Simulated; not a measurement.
The plutonium ion Pu22+, 72 electrons, occupied as [Xe] 4f14 5d4.

All-electron calculation, non-relativistic Kohn-Sham, LB94 model potential, spin-polarised, spherical densities, point nucleus; open shells are filled with parallel spins first (spin-orbit coupling, left out, can overturn this in heavy ions); relativity is left out, which matters for an element this heavy. Program: a radial shooting solver on a logarithmic mesh with Libxc functionals.

Energy parts (Ry):
part                    energy
kinetic             53752.5929
electron-nucleus  -124720.2293
Hartree             18149.9347
(The LB94 potential has no energy functional, so no total or exchange-correlation energy is given.)

Orbitals (lengths in bohr, moments of r in powers of bohr; <r^-3> diverges for s and p1/2; r(90%) holds 90 % of the orbital's charge):
\begin{tabular}{lrrrrr}
orbital & occ. & eigenvalue (Ry) & <r^-3> & r(90%) & <1/r> \\ \hline
1s up & 1 & -7776.726 & - & 0.0285 & 93.48 \\
1s down & 1 & -7776.731 & - & 0.0285 & 93.48 \\
2s up & 1 & -1387.538 & - & 0.103 & 22.19 \\
2s down & 1 & -1387.492 & - & 0.103 & 22.19 \\
2p up & 3 & -1345.314 & 30220 & 0.0912 & 22.25 \\
2p down & 3 & -1345.289 & 30220 & 0.0912 & 22.26 \\
3s up & 1 & -380.7735 & - & 0.243 & 8.761 \\
3s down & 1 & -380.7577 & - & 0.243 & 8.761 \\
3p up & 3 & -359.8863 & 6883 & 0.235 & 8.733 \\
3p down & 3 & -359.8601 & 6881 & 0.235 & 8.733 \\
3d up & 5 & -320.7635 & 1257 & 0.210 & 8.690 \\
3d down & 5 & -320.7066 & 1257 & 0.210 & 8.689 \\
4s up & 1 & -124.5946 & - & 0.502 & 3.988 \\
4s down & 1 & -124.5632 & - & 0.503 & 3.984 \\
4p up & 3 & -114.8306 & 1800 & 0.506 & 3.919 \\
4p down & 3 & -114.7972 & 1795 & 0.506 & 3.915 \\
4d up & 5 & -96.59683 & 304.4 & 0.510 & 3.781 \\
4d down & 5 & -96.56128 & 303.8 & 0.511 & 3.778 \\
4f up & 7 & -71.31846 & 80.32 & 0.505 & 3.570 \\
4f down & 7 & -71.29125 & 80.21 & 0.506 & 3.567 \\
5s up & 1 & -53.53798 & - & 0.966 & 1.973 \\
5s down & 1 & -53.42106 & - & 0.964 & 1.984 \\
5p up & 3 & -49.48298 & 512.5 & 0.997 & 1.905 \\
5p down & 3 & -49.35081 & 520.2 & 0.995 & 1.916 \\
5d up & 4 & -42.19670 & 79.89 & 1.07 & 1.767 \\
5d down & 0 & -42.04068 & 81.27 & 1.06 & 1.778 \\
6s up & 0 & -30.27660 & - & 1.62 & 1.160 \\
6s down & 0 & -30.13988 & - & 1.62 & 1.156 \\
6p up & 0 & -28.38958 & 214.3 & 1.68 & 1.123 \\
6p down & 0 & -28.26398 & 212.3 & 1.68 & 1.119 \\
\end{tabular}

The highest occupied level is 5d up at -574.12 eV. For comparison, the ionisation energy in NIST's Atomic Spectra Database is 575 eV (theoretical). In exact Kohn-Sham theory the highest level is minus the ionisation energy; the functional's error, spin-orbit coupling or QED terms that a run lacks, the filling of open shells and the uncertainty of a tabulated value can all part the two. The electron density at the nucleus is 6.002e+05 e/bohr^3.

Time and hardware: the calculation behind this took 0.47 s of wall time on one thread (processor not recorded).
